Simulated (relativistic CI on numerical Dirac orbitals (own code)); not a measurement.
**Calculated levels, Ts88+**

Computed by Dirac-Coulomb-Breit CI, KLI orbitals optimised for each configuration, a model potential for QED, unscaled Slater integrals (own radial code, finite nucleus).

Configuration list (outside the closed core [Ar]): 3d10 4s, 3d10 4p, 3d10 4d, 3d10 4f, 3d10 5s, 3d10 5p, 3d9 4s2, 3d10 5d, 3d9 4p2, 3d8 4s 4p2, 3d10 5f, 3d10 5g, 3d9 4s 4p, 3d9 4p 4d, 3d10 6s, 3d8 4s 4d2. Levels of other configurations are missing.

The lowest level is 3d10 4s 2S_1/2, with 100 % of that term; Hund's rules for 3d10 4s give 2S with J = 1/2, in agreement.

| No. | Configuration | Term | J | E (eV) | % | Landé g | jj configuration (%) |
| --- | --- | --- | --- | --- | --- | --- | --- |
| 1 | 3d10 4s | 2S | 1/2 | 0.00 | 100 | 1.976 | 4s (100) |
| 2 | 3d10 4p | 2P° | 1/2 | 217.57 | 100 | 0.639 | 4p1/2 (100) |
| 3 | 3d10 4p | 2P° | 3/2 | 1497.94 | 100 | 1.316 | 4p3/2 (100) |
| 4 | 3d10 4d | 2D | 3/2 | 1803.32 | 100 | 0.782 | 4d3/2 (100) |
| 5 | 3d10 4d | 2D | 5/2 | 2021.52 | 100 | 1.184 | 4d5/2 (100) |
| 6 | 3d10 4f | 2F° | 5/2 | 2326.25 | 100 | 0.842 | 4f5/2 (100) |
| 7 | 3d10 4f | 2F° | 7/2 | 2397.33 | 100 | 1.128 | 4f7/2 (100) |
| 8 | 3d10 5s | 2S | 1/2 | 3753.25 | 100 | 1.987 | 5s (100) |
| 9 | 3d10 5p | 2P° | 1/2 | 3859.27 | 100 | 0.650 | 5p1/2 (100) |
| 10 | 3d9 4s2 | 2D | 5/2 | 4166.43 | 100 | 1.168 | 3d5/2^5 (100) |
| 11 | 3d9 4s 4p | 4D° | 5/2 | 4355.26 | 29 | 1.239 | 3d5/2^5 4s 4p1/2 (100) |
| 12 | 3d9 4s 4p | 2F° | 7/2 | 4371.40 | 43 | 1.210 | 3d5/2^5 4s 4p1/2 (100) |
| 13 | 3d9 4s 4p | 2F° | 5/2 | 4373.58 | 37 | 1.116 | 3d5/2^5 4s 4p1/2 (100) |
| 14 | 3d9 4s 4p | 2P° | 3/2 | 4375.21 | 39 | 1.113 | 3d5/2^5 4s 4p1/2 (100) |
| 15 | 3d10 5p | 2P° | 3/2 | 4469.72 | 100 | 1.323 | 5p3/2 (100) |
| 16 | 3d9 4p2 | 2D | 5/2 | 4600.10 | 38 | 1.169 | 3d5/2^5 4p1/2^2 (100) |
| 17 | 3d10 5d | 2D | 3/2 | 4618.43 | 100 | 0.789 | 5d3/2 (100) |
| 18 | 3d10 5d | 2D | 5/2 | 4726.78 | 100 | 1.190 | 5d5/2 (100) |
| 19 | 3d9 4s2 | 2D | 3/2 | 4746.13 | 100 | 0.764 | 3d3/2^3 3d5/2^6 (100) |
| 20 | 3d10 5f | 2F° | 5/2 | 4864.27 | 100 | 0.847 | 5f5/2 (100) |
| 21 | 3d10 5f | 2F° | 7/2 | 4903.18 | 100 | 1.134 | 5f7/2 (100) |
| 22 | 3d9 4s 4p | 4F° | 3/2 | 4935.26 | 64 | 0.602 | 3d3/2^3 3d5/2^6 4s 4p1/2 (100) |
| 23 | 3d9 4s 4p | 2F° | 5/2 | 4951.32 | 41 | 0.983 | 3d3/2^3 3d5/2^6 4s 4p1/2 (100) |
| 24 | 3d9 4s 4p | 2P° | 3/2 | 4956.62 | 29 | 1.074 | 3d3/2^3 3d5/2^6 4s 4p1/2 (100) |
| 25 | 3d9 4s 4p | 4D° | 1/2 | 4958.28 | 51 | 0.401 | 3d3/2^3 3d5/2^6 4s 4p1/2 (100) |
| 26 | 3d10 5g | 2G | 7/2 | 4979.38 | 100 | 0.880 | 5g7/2 (100) |
| 27 | 3d10 5g | 2G | 9/2 | 4997.91 | 100 | 1.103 | 5g9/2 (100) |
| 28 | 3d9 4p2 | 2D | 3/2 | 5182.27 | 44 | 0.764 | 3d3/2^3 3d5/2^6 4p1/2^2 (100) |
| 29 | 3d10 6s | 2S | 1/2 | 5626.38 | 100 | 1.992 | 6s (100) |
| 30 | 3d9 4s 4p | 4F° | 9/2 | 5640.75 | 100 | 1.307 | 3d5/2^5 4s 4p3/2 (100) |
| 31 | 3d9 4s 4p | 2D° | 5/2 | 5649.39 | 42 | 1.305 | 3d5/2^5 4s 4p3/2 (100) |
| 32 | 3d9 4s 4p | 2D° | 3/2 | 5650.45 | 35 | 1.214 | 3d5/2^5 4s 4p3/2 (100) |
| 33 | 3d9 4s 4p | 4D° | 7/2 | 5650.90 | 57 | 1.291 | 3d5/2^5 4s 4p3/2 (100) |
| 34 | 3d9 4s 4p | 2P° | 1/2 | 5652.74 | 80 | 0.763 | 3d5/2^5 4s 4p3/2 (100) |
| 35 | 3d9 4s 4p | 2F° | 7/2 | 5675.70 | 72 | 1.168 | 3d5/2^5 4s 4p3/2 (100) |
| 36 | 3d9 4s 4p | 2P° | 3/2 | 5677.78 | 66 | 1.179 | 3d5/2^5 4s 4p3/2 (100) |
| 37 | 3d9 4s 4p | 2D° | 5/2 | 5681.51 | 63 | 1.137 | 3d5/2^5 4s 4p3/2 (100) |
| 38 | 3d9 4p2 | 4D | 7/2 | 5870.86 | 46 | 1.284 | 3d5/2^5 4p1/2 4p3/2 (100) |
| 39 | 3d9 4p2 | 2D | 3/2 | 5876.45 | 31 | 1.136 | 3d5/2^5 4p1/2 4p3/2 (100) |
| 40 | 3d9 4p2 | 2F | 5/2 | 5877.98 | 46 | 1.129 | 3d5/2^5 4p1/2 4p3/2 (100) |
| 41 | 3d9 4p2 | 2G | 9/2 | 5878.51 | 66 | 1.159 | 3d5/2^5 4p1/2 4p3/2 (100) |
| 42 | 3d9 4p2 | 2P | 3/2 | 5883.75 | 50 | 1.076 | 3d5/2^5 4p1/2 4p3/2 (100) |
| 43 | 3d9 4p2 | 2D | 5/2 | 5884.84 | 59 | 1.238 | 3d5/2^5 4p1/2 4p3/2 (100) |
| 44 | 3d9 4p2 | 2P | 1/2 | 5884.85 | 52 | 1.207 | 3d5/2^5 4p1/2 4p3/2 (100) |
| 45 | 3d9 4p2 | 2F | 7/2 | 5887.53 | 72 | 1.136 | 3d5/2^5 4p1/2 4p3/2 (100) |
| 46 | 3d9 4p 4d | 4P° | 1/2 | 6152.14 | 56 | 1.767 | 3d5/2^5 4p1/2 4d3/2 (100) |
| 47 | 3d9 4p 4d | 4D° | 3/2 | 6157.04 | 36 | 1.121 | 3d5/2^5 4p1/2 4d3/2 (100) |
| 48 | 3d9 4p 4d | 2H° | 9/2 | 6157.65 | 39 | 0.979 | 3d5/2^5 4p1/2 4d3/2 (100) |
| 49 | 3d9 4p 4d | 4F° | 5/2 | 6163.00 | 32 | 1.027 | 3d5/2^5 4p1/2 4d3/2 (100) |
| 50 | 3d9 4p 4d | 4G° | 7/2 | 6163.95 | 28 | 0.999 | 3d5/2^5 4p1/2 4d3/2 (100) |
| 51 | 3d9 4p 4d | 2P° | 3/2 | 6192.64 | 33 | 1.327 | 3d5/2^5 4p1/2 4d3/2 (100) |
| 52 | 3d9 4p 4d | 2F° | 7/2 | 6193.81 | 37 | 1.063 | 3d5/2^5 4p1/2 4d3/2 (100) |
| 53 | 3d9 4p 4d | 2D° | 5/2 | 6199.78 | 33 | 1.133 | 3d5/2^5 4p1/2 4d3/2 (100) |
| 54 | 3d9 4s 4p | 4P° | 1/2 | 6220.02 | 83 | 2.242 | 3d3/2^3 3d5/2^6 4s 4p3/2 (100) |
| 55 | 3d9 4s 4p | 2F° | 7/2 | 6226.33 | 54 | 1.173 | 3d3/2^3 3d5/2^6 4s 4p3/2 (100) |
| 56 | 3d9 4s 4p | 4D° | 3/2 | 6226.38 | 41 | 1.342 | 3d3/2^3 3d5/2^6 4s 4p3/2 (100) |
| 57 | 3d9 4s 4p | 4D° | 5/2 | 6230.02 | 40 | 1.195 | 3d3/2^3 3d5/2^6 4s 4p3/2 (100) |
| 58 | 3d9 4s 4p | 2P° | 1/2 | 6254.49 | 72 | 0.452 | 3d3/2^3 3d5/2^6 4s 4p3/2 (100) |
| 59 | 3d9 4s 4p | 2F° | 5/2 | 6256.57 | 66 | 0.935 | 3d3/2^3 3d5/2^6 4s 4p3/2 (100) |
| 60 | 3d9 4s 4p | 2D° | 3/2 | 6260.44 | 62 | 0.853 | 3d3/2^3 3d5/2^6 4s 4p3/2 (100) |
| 61 | 3d9 4p 4d | 2P° | 1/2 | 6392.73 | 48 | 1.339 | 3d5/2^5 4p1/2 4d5/2 (100) |
| 62 | 3d9 4p 4d | 4F° | 9/2 | 6392.76 | 57 | 1.225 | 3d5/2^5 4p1/2 4d5/2 (100) |
| 63 | 3d9 4p 4d | 2D° | 3/2 | 6393.88 | 51 | 0.991 | 3d5/2^5 4p1/2 4d5/2 (100) |
| 64 | 3d9 4p 4d | 2H° | 11/2 | 6397.73 | 43 | 1.128 | 3d5/2^5 4p1/2 4d5/2 (100) |
| 65 | 3d9 4p 4d | 2D° | 5/2 | 6402.13 | 31 | 1.239 | 3d5/2^5 4p1/2 4d5/2 (100) |
| 66 | 3d9 4p 4d | 4D° | 7/2 | 6404.12 | 31 | 1.177 | 3d5/2^5 4p1/2 4d5/2 (100) |
| 67 | 3d9 4p 4d | 2P° | 3/2 | 6406.03 | 30 | 1.276 | 3d5/2^5 4p1/2 4d5/2 (100) |
| 68 | 3d9 4p 4d | 2F° | 7/2 | 6406.65 | 31 | 1.159 | 3d5/2^5 4p1/2 4d5/2 (100) |
| 69 | 3d9 4p 4d | 2F° | 5/2 | 6408.39 | 38 | 1.079 | 3d5/2^5 4p1/2 4d5/2 (100) |
| 70 | 3d9 4p 4d | 2G° | 9/2 | 6409.23 | 39 | 1.118 | 3d5/2^5 4p1/2 4d5/2 (100) |

Energies count from the lowest computed level; ° marks odd parity. Filled j subshells are mostly left out of the jj labels.

The mean weight of the leading LS term, summed over parents, in these 70 levels is 62 %, and that of the leading jj configuration (from the same eigenvectors) 100 %, so jj coupling describes them better and the LS labels are nominal.

At this charge energies of transitions that change n are usually good to better than 1 %, and those within a shell (Δn = 0) to a few per cent.

LS names give the leading component of a level, which can be under half, so a name can repeat, a term be missing and a line seem to break the LS rules.

Run time: the calculation behind this took 1 s of wall time on one thread (processor not recorded).
